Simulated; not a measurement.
Species: Es+. Configuration: [Rn] 5f11 7s1.

Method: Dirac Kohn-Sham, PBE, spin-unpolarised, spherical densities, point nucleus; open shells fill j = l - 1/2 first; computed with a radial shooting solver on a logarithmic mesh with Libxc functionals.

Energy parts (eV):
total: -925374.64
kinetic: 1191026.91
electron-nucleus: -2442154.88
Hartree: 340733.30
exchange-correlation: -14979.97

Orbitals (lengths in bohr, moments of r in powers of bohr; r(max) is where P^2 peaks; r(90%) holds 90 % of the orbital's charge):
orbital,occ.,eigenvalue (eV),r(max),<r^2>,r(90%),small-component weight
1s1/2,2,-138978.3,0.007033,0.0002104,0.0227,1.52e-01
2s1/2,2,-26709.06,0.04315,0.003063,0.0800,3.64e-02
2p1/2,2,-25798.21,0.03012,0.002076,0.0688,3.65e-02
2p3/2,4,-20240.47,0.04002,0.003234,0.0838,2.98e-02
3s1/2,2,-6899.034,0.1224,0.01990,0.194,1.26e-02
3p1/2,2,-6488.017,0.1128,0.01775,0.187,1.26e-02
3p3/2,4,-5182.646,0.1323,0.02380,0.214,1.06e-02
3d3/2,4,-4557.389,0.1011,0.01768,0.191,1.05e-02
3d5/2,6,-4305.128,0.1062,0.01926,0.198,1.00e-02
4s1/2,2,-1834.109,0.2716,0.09092,0.406,4.71e-03
4p1/2,2,-1645.570,0.2670,0.08994,0.407,4.60e-03
4p3/2,4,-1292.836,0.3039,0.1158,0.461,3.84e-03
4d3/2,4,-1001.002,0.2906,0.1130,0.463,3.63e-03
4d5/2,6,-938.1552,0.3008,0.1209,0.479,3.45e-03
4f5/2,6,-553.6326,0.2516,0.1101,0.473,3.11e-03
4f7/2,8,-536.2919,0.2560,0.1137,0.480,3.03e-03
5s1/2,2,-423.7365,0.5538,0.3738,0.815,1.62e-03
5p1/2,2,-346.7978,0.5659,0.3997,0.848,1.52e-03
5p3/2,4,-256.3730,0.6397,0.5156,0.963,1.23e-03
5d3/2,4,-145.2741,0.6786,0.6273,1.08,1.01e-03
5d5/2,6,-131.9008,0.7018,0.6755,1.12,9.51e-04
6s1/2,2,-64.4666,1.165,1.832,1.82,3.89e-04
6p1/2,2,-41.8905,1.265,2.309,2.07,3.07e-04
6p3/2,4,-28.1417,1.485,3.320,2.50,2.11e-04
5f5/2,6,-11.9473,0.8404,1.612,1.84,4.88e-04
5f7/2,5,-10.1699,0.8586,1.770,1.94,4.60e-04
7s1/2,1,-9.4659,3.067,14.10,5.15,4.63e-05

The highest occupied level is 7s1/2 at -9.466 eV. Summed over all electrons, <r^2> = 68.30 bohr^2, which gives a Langevin (diamagnetic) susceptibility term of -54.1 x 10^-6 cm^3/mol. The density falls to 0.001 e/bohr^3 at r = 4.39 bohr.

The calculation behind this took 0.21 s on one thread (processor not recorded).
